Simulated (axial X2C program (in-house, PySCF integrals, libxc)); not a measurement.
## Low determinants of Ts⁺

Computed with an axial X2C code built on PySCF integrals, basis dyall-cv3z (cores contracted in-house), spin-free (one-electron X2C) and two-component (2c, atomic mean-field Coulomb and Gaunt terms). Energies in eV from the lowest row of each column (rows without correlated energies are left out; n/a marks j-coupled starts, which PBE0 does not hold); electrons by l are Mulliken totals of the Hartree–Fock solution, and PBE0 can relax to another configuration under the same block occupation. Coupled cluster uses truncated natural virtuals with an MP2 remainder. Frozen shells in the correlated columns: 6 s, 5 p, 3 d, 2 f.

Spin-free determinants:

| electrons by l | M_S, M_L | HF | MP2 | CCSD(T) | PBE0 |
| --- | --- | --- | --- | --- | --- |
| s14 p34 d40 f28 | 1, 0 | 0.00 | 0.01 | 0.00 | 0.00 |
| s14 p34 d40 f28 | 1, 1 | 0.09 | 0.00 | 0.00 | 0.03 |
| s14 p34 d40 f28 | 0, 1 | 0.66 | 0.53 | 0.38 | 0.40 |

Two-component determinants:

| electrons by l | 2M_J | HF | MP2 | CCSD(T) | PBE0 |
| --- | --- | --- | --- | --- | --- |
| s14 p34 d40 f28 | 4 | 0.03 | 0.00 | 0.00 | 0.03 |
| s14 p34 d40 f28 | 2 | 0.00 | 0.02 | 0.00 | 0.00 |

Spin-free rows of one term, and 2c rows of one J level, should be degenerate; broken spherical symmetry, the missing current term of PBE0 and determinants that mix terms or J levels spread them. The search is wide but not exhaustive and can miss a configuration; gaps between s and d configurations can be off by some tenths of an eV with this basis and core.

The run took 2.7 min on 1 thread of Arm Neoverse N1, on a shared host.
